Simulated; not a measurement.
**Molecular dynamics of Si10H4F**

Input file:

```yaml
accuracy: low
crystal:
  lattice:
    - [7.67918, 0.0, 0.0]
    - [0.0, 7.67918, 0.0]
    - [0.0, 0.0, 19.2555]
  atoms:
    - { symbol: H, position: [0.409392, 0.0, 0.0519332] }
    - { symbol: H, position: [0.090608, 0.0, 0.0519332] }
    - { symbol: H, position: [0.909392, 0.0, 0.0519332] }
    - { symbol: H, position: [0.590608, 0.0, 0.0519332] }
    - { symbol: H, position: [0.409392, 0.5, 0.0519332] }
    - { symbol: H, position: [0.090608, 0.5, 0.0519332] }
    - { symbol: H, position: [0.909392, 0.5, 0.0519332] }
    - { symbol: H, position: [0.590608, 0.5, 0.0519332] }
    - { symbol: Si, position: [0.25, 0.0, 0.0968814] }
    - { symbol: Si, position: [0.75, 0.0, 0.0968814] }
    - { symbol: Si, position: [0.25, 0.5, 0.0968814] }
    - { symbol: Si, position: [0.75, 0.5, 0.0968814] }
    - { symbol: Si, position: [0.25, 0.25, 0.1673807] }
    - { symbol: Si, position: [0.75, 0.25, 0.1673807] }
    - { symbol: Si, position: [0.25, 0.75, 0.1673807] }
    - { symbol: Si, position: [0.75, 0.75, 0.1673807] }
    - { symbol: Si, position: [0.0, 0.25, 0.2378801] }
    - { symbol: Si, position: [0.5, 0.25, 0.2378801] }
    - { symbol: Si, position: [0.0, 0.75, 0.2378801] }
    - { symbol: Si, position: [0.5, 0.75, 0.2378801] }
    - { symbol: Si, position: [0.0, 0.0, 0.3083794] }
    - { symbol: Si, position: [0.5, 0.0, 0.3083794] }
    - { symbol: Si, position: [0.0, 0.5, 0.3083794] }
    - { symbol: Si, position: [0.5, 0.5, 0.3083794] }
    - { symbol: Si, position: [0.25, 0.0969069, 0.3768014] }
    - { symbol: Si, position: [0.75, 0.0969069, 0.3768014] }
    - { symbol: Si, position: [0.25, 0.4030931, 0.3581055] }
    - { symbol: Si, position: [0.75, 0.4030931, 0.3581055] }
    - { symbol: F, position: [0.0059524, 0.1108378, 0.6010851] }
    - { symbol: F, position: [0.1586048, 0.2151978, 0.6036818] }
basis:
  ecutwfc: 420.0
kpoints:
  mp_grid: { grid: [1, 1, 1] }
hamiltonian:
  xc: lda
  pseudopotentials: { kind: paw, paw: { folder: soft_1 } }
scf:
  occupations: { method: fermi_dirac, width: 0.05 }
  lower_state_search: "off"
md:
  timestep: 0.75
  n_steps: 350
  ensemble: nve
  initial_velocities: zero
  seed: 145172
  initial_site_velocities:
    - { site: 28, velocity: [0.0, 0.0, -0.014253] }
    - { site: 29, velocity: [0.0, 0.0, -0.014253] }
  constraints: [{ sites: [0, 1, 2, 3, 4, 5, 6, 7, 8, 9, 10, 11] }]
```

Launched with:

```bash
$ dft run input.yaml --threads 1 --pin off --max-ram 3072MiB --backend cpu --events-out ev --progress --plain --runs-dir out
```

It starts from an unrelaxed structure (largest force component 1.51 eV/Å).

Output, in part (step lines):

```
md step     0: t =     0.00 fs  T =   171.9 K  F+E_penalty+E_count = -13863.45592565 eV  E_kin = 0.400008 eV  conserved = -13863.05591793 eV  (20 SCF iters)
md step     1: t =     0.75 fs  T =   172.6 K  F+E_penalty+E_count = -13863.45760801 eV  E_kin = 0.401690 eV  conserved = -13863.05591818 eV  (9 SCF iters)
md step     2: t =     1.50 fs  T =   174.4 K  F+E_penalty+E_count = -13863.46173896 eV  E_kin = 0.405820 eV  conserved = -13863.05591912 eV  (10 SCF iters)
md step     3: t =     2.25 fs  T =   177.2 K  F+E_penalty+E_count = -13863.46830138 eV  E_kin = 0.412379 eV  conserved = -13863.05592225 eV  (10 SCF iters)
md step     4: t =     3.00 fs  T =   181.1 K  F+E_penalty+E_count = -13863.47725426 eV  E_kin = 0.421328 eV  conserved = -13863.05592588 eV  (11 SCF iters)
md step     5: t =     3.75 fs  T =   185.9 K  F+E_penalty+E_count = -13863.48854047 eV  E_kin = 0.432610 eV  conserved = -13863.05593048 eV  (3 SCF iters)
md step     6: t =     4.50 fs  T =   191.8 K  F+E_penalty+E_count = -13863.50208716 eV  E_kin = 0.446151 eV  conserved = -13863.05593609 eV  (3 SCF iters)
md step     7: t =     5.25 fs  T =   198.5 K  F+E_penalty+E_count = -13863.51780677 eV  E_kin = 0.461865 eV  conserved = -13863.05594226 eV  (3 SCF iters)
[... lines left out ...]
```

The steps, from the saved trajectory:

```
time (fs)  T (K)  potential energy less start (eV)  conserved less start (meV/atom)
      0.0    172                             0.000                             0.00
      8.2    234                            -0.144                             0.00
     16.5    367                            -0.454                            -0.01
     24.8    481                            -0.720                            -0.01
     33.0    546                            -0.870                            -0.01
     41.2    560                            -0.903                            -0.01
     49.5    549                            -0.878                             0.00
     57.8    579                            -0.947                             0.00
     66.0    670                            -1.159                            -0.01
     74.2    755                            -1.357                            -0.01
     82.5    771                            -1.395                            -0.01
     90.8    776                            -1.406                             0.00
     99.0    874                            -1.633                            -0.01
    107.2    982                            -1.884                            -0.01
    115.5    992                            -1.909                            -0.01
    123.8    903                            -1.702                            -0.01
    132.0    766                            -1.382                            -0.01
    140.2    688                            -1.200                             0.00
    148.5    806                            -1.474                             0.00
    156.8   1202                            -2.396                             0.01
    165.0   1975                            -4.195                             0.02
    173.2   3396                            -7.503                            -0.06
    181.5   2631                            -5.719                             0.13
    189.8   3365                            -7.440                            -0.36
    198.0   2898                            -6.343                             0.01
    206.2   1865                            -3.939                             0.00
    214.5   1421                            -2.907                             0.00
    222.8   1399                            -2.854                             0.00
    231.0   1753                            -3.678                            -0.01
    239.2   2283                            -4.913                            -0.02
    247.5   2600                            -5.652                            -0.11
    255.8   1414                            -2.885                             0.15
```

The run went to its last step. The conserved energy stayed within 0.63 meV per atom of its start (net change -0.15 meV per atom), so the integration is sound. A run of 0.26 ps of so small a system gives no equilibrium averages. Limits of this set-up: coarse k mesh, slab without dipole correction, no dispersion correction for a molecule that may bind weakly, PAW files made for another functional, low accuracy level.

Mean squared displacements from the first frame to the last: H 0.00 Å², Si 0.58 Å², F 22.58 Å².

Last frame:

```xyz
30
Lattice="7.6792 0.0000 0.0000 0.0000 7.6792 0.0000 0.0000 0.0000 19.2555" Properties=species:S:1:pos:R:3
H 3.144 0.000 1.000
H 0.696 0.000 1.000
H 6.983 0.000 1.000
H 4.535 0.000 1.000
H 3.144 3.840 1.000
H 0.696 3.840 1.000
H 6.983 3.840 1.000
H 4.535 3.840 1.000
Si 1.920 0.000 1.865
Si 5.759 0.000 1.865
Si 1.920 3.840 1.865
Si 5.759 3.840 1.865
Si 1.873 1.913 2.969
Si 5.653 1.879 3.005
Si 1.957 5.745 3.123
Si 5.762 5.765 3.149
Si -0.081 1.834 4.370
Si 3.553 1.710 4.578
Si 0.055 5.662 4.270
Si 3.873 5.659 4.339
Si -0.251 -0.467 6.039
Si 3.850 -0.633 6.443
Si -0.079 3.748 5.643
Si 4.069 3.665 5.459
Si 1.783 0.380 5.513
Si 5.448 0.316 4.968
Si 2.084 2.835 6.316
Si 5.771 2.354 6.608
F -0.866 1.355 7.252
F 2.968 1.702 6.899
```

Run time: 19 min on 1 thread of Arm Neoverse V2, with other jobs on the host, peak memory 0.75 GiB.
